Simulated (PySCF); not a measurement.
Isomers of C7H16N2Si.

All values: PBE0/pcSseg-1 (PySCF) at PBE0-D3(BJ)/def2-SVP geometries, gas phase, one conformer each.

Question: Rank by the lowest IAO charge on any atom, highest value first.
A. `[CH3:1][C@H:2]1[CH2:3][CH2:4][N:5]([SiH3:6])[N:7]1[CH:8]1[CH2:9][CH2:10]1` with N5–N7–C8–C9 156°, C1–C2–C3–C4 93°, C2–C3–C4–N5 7°, C3–C4–N5–Si6 -138°, C4–N5–N7–C8 88°
B. `[CH3:1][CH:2]([CH3:3])[C:4]1=[N:5][N:6]([SiH3:7])[CH2:8][C@@H:9]1[CH3:10]` with C1–C2–C4–N5 -52°, C4–N5–N6–Si7 -172°, N5–N6–C8–C9 20°, N6–C8–C9–C10 100°, C2–C4–C9–C8 -171°
C. `[CH2:1]1[CH2:2][CH2:3][CH:4]([SiH:5]2[NH:6][CH2:7][CH2:8][NH:9]2)[CH2:10]1` with C3–C4–Si5–N6 172°, C10–C1–C2–C3 -1°, C1–C2–C3–C4 -24°, C2–C3–C4–Si5 163°, C4–Si5–N6–C7 -134°

Answer: B (-0.409 e), A (-0.446 e), C (-0.687 e).

Question: Rank by the highest IAO charge on any atom, lowest value first.
A. `[CH2:1]1[CH2:2][CH2:3][CH:4]([SiH:5]2[NH:6][CH2:7][CH2:8][NH:9]2)[CH2:10]1` with C3–C4–Si5–N6 172°, C10–C1–C2–C3 -1°, C1–C2–C3–C4 -24°, C2–C3–C4–Si5 163°, C4–Si5–N6–C7 -134°
B. `[CH3:1][C@H:2]1[CH2:3][CH2:4][N:5]([SiH3:6])[N:7]1[CH:8]1[CH2:9][CH2:10]1` with N5–N7–C8–C9 156°, C1–C2–C3–C4 93°, C2–C3–C4–N5 7°, C3–C4–N5–Si6 -138°, C4–N5–N7–C8 88°
C. `[CH3:1][CH:2]([CH3:3])[C:4]1=[N:5][N:6]([CH3:7])[CH2:8][C@H:9]1[SiH3:10]` with C1–C2–C4–N5 0°, C4–N5–N6–C7 154°, N5–N6–C8–C9 -30°, N6–C8–C9–Si10 -90°, C2–C4–C9–C8 166°

Answer: C (+0.570 e), B (+0.731 e), A (+1.122 e).

Question: Rank by HOMO–LUMO gap, lowest first.
A. `[CH3:1][C@H:2]1[CH2:3][CH2:4][N:5]([SiH3:6])[N:7]1[CH:8]1[CH2:9][CH2:10]1` with N5–N7–C8–C9 156°, C1–C2–C3–C4 93°, C2–C3–C4–N5 7°, C3–C4–N5–Si6 -138°, C4–N5–N7–C8 88°
B. `[CH2:1]1[CH2:2][CH2:3][CH:4]([SiH:5]2[NH:6][CH2:7][CH2:8][NH:9]2)[CH2:10]1` with C3–C4–Si5–N6 172°, C10–C1–C2–C3 -1°, C1–C2–C3–C4 -24°, C2–C3–C4–Si5 163°, C4–Si5–N6–C7 -134°
C. `[CH3:1][CH:2]([CH3:3])[C:4]1=[N:5][N:6]([SiH3:7])[CH2:8][C@@H:9]1[CH3:10]` with C1–C2–C4–N5 -52°, C4–N5–N6–Si7 -172°, N5–N6–C8–C9 20°, N6–C8–C9–C10 100°, C2–C4–C9–C8 -171°

Answer: C (6.05 eV), A (6.97 eV), B (7.52 eV).

All values together:

```json
{"SMILES": "C[C@H]1CCN([SiH3])N1C1CC1", "μ (D)": "1.91", "HOMO (eV)": "-6.02", "LUMO (eV)": "0.95", "lowest IAO charge (e)": "-0.446 (N)", "highest IAO charge (e)": "+0.731 (Si)", "lowest Hirshfeld charge (e)": "-0.141 (N)", "highest Hirshfeld charge (e)": "+0.329 (Si)"}
{"SMILES": "CC(C)C1=NN(C)C[C@H]1[SiH3]", "μ (D)": "1.72", "HOMO (eV)": "-5.74", "LUMO (eV)": "0.21", "lowest IAO charge (e)": "-0.405 (C)", "highest IAO charge (e)": "+0.570 (Si)", "lowest Hirshfeld charge (e)": "-0.119 (C)", "highest Hirshfeld charge (e)": "+0.301 (Si)"}
{"SMILES": "C1CCC([SiH]2NCCN2)C1", "μ (D)": "0.75", "HOMO (eV)": "-6.33", "LUMO (eV)": "1.19", "lowest IAO charge (e)": "-0.687 (N)", "highest IAO charge (e)": "+1.122 (Si)", "lowest Hirshfeld charge (e)": "-0.255 (N)", "highest Hirshfeld charge (e)": "+0.405 (Si)"}
{"SMILES": "CC(C)C1=NN([SiH3])C[C@@H]1C", "μ (D)": "2.30", "HOMO (eV)": "-5.83", "LUMO (eV)": "0.23", "lowest IAO charge (e)": "-0.409 (C)", "highest IAO charge (e)": "+0.734 (Si)", "lowest Hirshfeld charge (e)": "-0.126 (N)", "highest Hirshfeld charge (e)": "+0.339 (Si)"}
```

Conformers: `[CH3:1][C@H:2]1[CH2:3][CH2:4][N:5]([SiH3:6])[N:7]1[CH:8]1[CH2:9][CH2:10]1` with N5–N7–C8–C9 156°, C1–C2–C3–C4 93°, C2–C3–C4–N5 7°, C3–C4–N5–Si6 -138°, C4–N5–N7–C8 88°; `[CH3:1][CH:2]([CH3:3])[C:4]1=[N:5][N:6]([CH3:7])[CH2:8][C@H:9]1[SiH3:10]` with C1–C2–C4–N5 0°, C4–N5–N6–C7 154°, N5–N6–C8–C9 -30°, N6–C8–C9–Si10 -90°, C2–C4–C9–C8 166°; `[CH2:1]1[CH2:2][CH2:3][CH:4]([SiH:5]2[NH:6][CH2:7][CH2:8][NH:9]2)[CH2:10]1` with C3–C4–Si5–N6 172°, C10–C1–C2–C3 -1°, C1–C2–C3–C4 -24°, C2–C3–C4–Si5 163°, C4–Si5–N6–C7 -134°; `[CH3:1][CH:2]([CH3:3])[C:4]1=[N:5][N:6]([SiH3:7])[CH2:8][C@@H:9]1[CH3:10]` with C1–C2–C4–N5 -52°, C4–N5–N6–Si7 -172°, N5–N6–C8–C9 20°, N6–C8–C9–C10 100°, C2–C4–C9–C8 -171°.

Cost: 4 timed runs behind this (PBE0/pcSseg-1 NMR shielding; inputs of 26 atoms) took 66 s to 2 min of wall time each, on one thread of various Arm Neoverse and Intel Xeon processors. The hosts were shared with other jobs.
